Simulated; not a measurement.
A set of 12 reactions (group exchange), with CCSD(T)/CBS values in kJ/mol:

```
                                                                             reaction      ΔE
                                            `CCN[SiH3]` + `CBS` → `CCCBS` + `N[SiH3]`   -24.3
           `C=[CH][SnH2][CH3]` + `C[SiH2][SnH3]` → `C[SiH](C)[SnH3]` + `C=[CH][SnH3]`    -9.6
                `[CH3][Al]([F])[CH2]F` + `FC(Br)I` → `[CH3][Al]([F])[I]` + `FCC(F)Br`  -218.6
                    `O[SiH2][BH][ZnH]` + `C=C(C)F` → `C/C(F)=[CH]\[ZnH]` + `B[SiH2]O`    -2.8
                     `C[N](C)[AlH2]` + `FC=C(Cl)Cl` → `C[N](C)[AlH][Cl]` + `F/C=C/Cl`  -246.3
                           `N[Si](N)(F)Cl` + `ClC1CO1` → `N[SiH](N)F` + `ClC1(Cl)CO1`   180.1
            `[NH2][Al]([F])[F]` + `CCC(=N)[SiH3]` → `[F][Al]([F])[SiH3]` + `CCC(=N)N`    71.2
                                            `CCO` + `C[SiH2]Cl` → `OCC[SiH2]Cl` + CH₄     0.8
                `[AlH2][BH]C[SeH]` + `C=C[SiH3]` → `C=C([SiH3])[SeH]` + `C[BH][AlH2]`    11.7
              `F[SiH2][CH2][SnH2][F]` + `COC(C)C` → `CC(C)[O][SnH2][F]` + `CC[SiH2]F`   -63.7
`[NH]=[V]([NH2])([OH])[F]` + `CC1(O)C=N1` → `[CH3][V](=[NH])([OH])[F]` + `NC1(O)C=N1`   115.5
                           `C=[N][AlH][SiH2]Br` + `CC` → `CC[SiH2]Br` + `C=[N][AlH2]`    11.4
```

Isolated molecules relaxed with PBE0-D4/def2-TZVP; ΔE leaves out vibrations. CCSD(T)/CBS adds triple-zeta CCSD(T) − MP2 to the extrapolated MP2 energy (def2 sets, frozen cores). This one scheme is used for every species. Double bonds are as drawn, so ΔE can hold a change between cis and trans. DFT in def2-TZVPP. B3LYP here is the variant with VWN-RPA as its local correlation; programs differ in this. Elements past krypton have def2 core potentials. For Br, I, Se, Sn, V outer-core shells are correlated without core-valence functions, which leaves a few kJ/mol of doubt a bond. Scalar relativity is left out up to krypton. One conformer a species, not always the lowest. Close contacts that the SMILES don't draw, and that count in the energies: Se···Al 2.75 Å in `[AlH2][BH]C[SeH]`.

Q: Give the mean, mean absolute and largest difference (level minus CCSD(T)/CBS, kJ/mol) for: PBE-D4, r2SCAN-D4, PBE0-D4, ωB97M-V, r2SCAN, PBE0, B3LYP, HF/def2-TZVPP, MP2/def2-TZVPP, SCS-MP2/def2-TZVPP, CCSD/def2-TZVPP, CCSD(T)/def2-TZVPP, MP2/def2-QZVPP, HF/CBS(def2). (Estimate.)

A: Computed: 
| level | mean | mean absolute | largest |
| --- | --- | --- | --- |
| PBE-D4 | 1.3 | 9.6 | -31.0 |
| r2SCAN-D4 | -0.8 | 3.9 | -16.0 |
| PBE0-D4 | -0.5 | 5.9 | -26.3 |
| ωB97M-V | -1.0 | 3.3 | -7.4 |
| r2SCAN | -0.7 | 4.1 | -16.9 |
| PBE0 | -0.3 | 6.6 | -29.1 |
| B3LYP | 0.6 | 5.9 | -15.0 |
| HF/def2-TZVPP | -4.7 | 11.5 | -33.7 |
| MP2/def2-TZVPP | -0.3 | 5.0 | 19.9 |
| SCS-MP2/def2-TZVPP | -0.1 | 4.1 | 11.0 |
| CCSD/def2-TZVPP | -1.4 | 3.3 | -11.2 |
| CCSD(T)/def2-TZVPP | -0.3 | 1.7 | 4.5 |
| MP2/def2-QZVPP | -0.1 | 4.9 | 20.6 |
| HF/CBS(def2) | -4.7 | 11.2 | -32.1 |

The largest T1 diagnostic in the set is 0.031, for `[CH3][V](=[NH])([OH])[F]` (customary mark 0.02).

CCSD(T)/CBS is a level of theory with its own doubt, and the functionals carry their triple-zeta basis error, so these figures describe this set and don't rank the functionals.

Wall-clock times of runs on species here (5 to 15 atoms): PBE-D4/def2-TZVPP single point (48 runs), 0.3 to 14 s each on 2 to 4 threads, plus one NVIDIA H100 GPU for 2 of the runs; r2SCAN-D4/def2-TZVPP single point (48 runs), 0.6 to 14 s each on 2 to 4 threads, plus one NVIDIA H100 GPU for 2 of the runs; wB97M-V/def2-TZVPP single point (48 runs), 0.9 to 24 s each on 2 to 4 threads, plus one NVIDIA H100 GPU for 2 of the runs; MP2/def2-QZVPP single point (41 runs), 3.3 to 56 s each on 2 to 4 threads, plus one NVIDIA H100 GPU for 3 of the runs; CCSD(T)/def2-QZVPP single point (5 runs), 4.8 s to 4.8 min each on 2 to 4 threads, plus one NVIDIA H100 GPU for 2 of the runs; PBE0-D4/def2-TZVP vibrational analysis (37 runs), 1.7 s to 5.2 min each on 2 to 4 threads, plus one NVIDIA H100 GPU for one of the runs. They ran on various AMD EPYC, Arm Neoverse and Intel Xeon processors (where recorded). Some hosts and some GPUs were shared, so the times are rough. The program was a development build.
